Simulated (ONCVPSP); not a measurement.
Cutoff test, Ag (Z = 47), ONCV

```
Element                 : Ag
Generator               : ONCVPSP 4.0.1
Type                    : optimised norm-conserving Vanderbilt (ONCV)
Functional              : PBE
Relativity              : fully relativistic
Frozen core             : [Ar] 3d10 4s2
Valence charge          : 17
Reference configuration : 4p6 4d10 5s1
Partial waves           : 5s: rc 2.55 bohr, ncon 3, nbas 6, qcut 2.4 1/bohr, 1 projector; 4p: rc 1.50 bohr, ncon 4, nbas 7, qcut 8.6 1/bohr, 3 projectors, debl 3.2 Ha; 4d: rc 1.55 bohr, ncon 4, nbas 9, qcut 11.7 1/bohr, 2 projectors, debl 0.7 Ha
Local potential         : polynomial inside 1.10 bohr (lpopt 4, dvloc0 2 Ha)
Core correction         : polynomial model core, fcfact 0.75
```

Open shells are filled in proportion to 2j + 1.

Task: For each optimised wave give the share of its norm inside rc, the residual kinetic energy above qcut (Ha) and the cutoffs (Ha) for errors of 10, 1, 0.1 and 0.01 mHa per electron.

Result:

```tsv
wave	norm inside rc	residual KE	10 mHa	1 mHa	0.1 mHa	0.01 mHa
5s	0.355	1.9e-03	1.7	4.3	13.5	27.6
4p j=3/2	0.903	1.9e-06	14.3	17.7	22.1	32.8
p projector 2 j=3/2	0.051	6.2e-06	11.8	15.7	26.7	35.4
p projector 3 j=3/2	0.086	6.0e-05	13.9	20.4	35.4	55.6
4p j=1/2	0.919	1.1e-06	15.6	19.4	22.4	27.8
p projector 2 j=1/2	0.053	5.7e-06	12.7	16.7	20.8	34.9
p projector 3 j=1/2	0.090	5.6e-05	14.9	19.8	34.9	55.7
4d j=5/2	0.662	4.3e-09	26.8	35.5	43.3	50.3
d projector 2 j=5/2	0.076	3.6e-10	20.3	29.7	38.3	45.8
4d j=3/2	0.676	3.9e-09	27.3	36.2	43.8	50.7
d projector 2 j=3/2	0.073	3.8e-10	20.5	30.0	38.6	46.1
```

The occupied waves need 36 Ha and 44 Ha for 1 and 0.1 mHa. Note: ghosts flagged at negative energy: s at -79.9 eV; no localised positive-energy state flagged. A true bound ghost makes a file unfit for plane-wave use. 1 of 4 tests not solved or not reliable.

The ONCVPSP run behind this needed 4.8 s of wall time on one thread (processor not recorded).
